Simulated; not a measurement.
All-electron atom: K II in [He] 2s2 2p5.5 3s2 3p6 3d0.5 (fractional occupations, a model configuration). Calculated with a radial shooting solver on a logarithmic mesh with Libxc functionals: Dirac Kohn-Sham, PBE, spin-unpolarised, spherical densities, finite nucleus; open shells fill j = l - 1/2 first; Fermi nuclear charge, rms radius 3.4349 fm.

Normalised radial functions P(r) = r R(r) (large component), r in bohr:

```
   r/bohr * 3p1/2 (the largest magnitude, 0.903, reaches the edge; | marks zero)
 0.004555                             *
 0.005931                             *
 0.007785                             *
  0.01022                             *
  0.01341                             *
  0.01747                             |*
  0.02293                             |*
  0.03009                             | *
   0.0395                             | *
  0.05184                             |   *
  0.06751                             |    *
  0.08861                             |       *
   0.1163                             |         *
   0.1527                             |           *
   0.1988                             |             *
   0.2609                             |           *
   0.3425                             |       *
   0.4496                            *|
   0.5901                 *           |
   0.7684        *                    |
    1.009  *                          |
    1.324   *                         |
    1.738         *                   |
    2.263                 *           |
     2.97                        *    |
    3.898                           * |
    5.117                             *
    6.716                             *
    8.745                             *
    11.48                             *
```

3p1/2: eigenvalue -28.056 eV, 1 radial node at r = 0.441 bohr, <r> = 1.36 bohr, 90 % of the charge inside 2.11 bohr.

Cost: the run behind this took 0.09 s of wall time on one thread of Arm Neoverse V2. The host was shared with other jobs, which can slow a run.
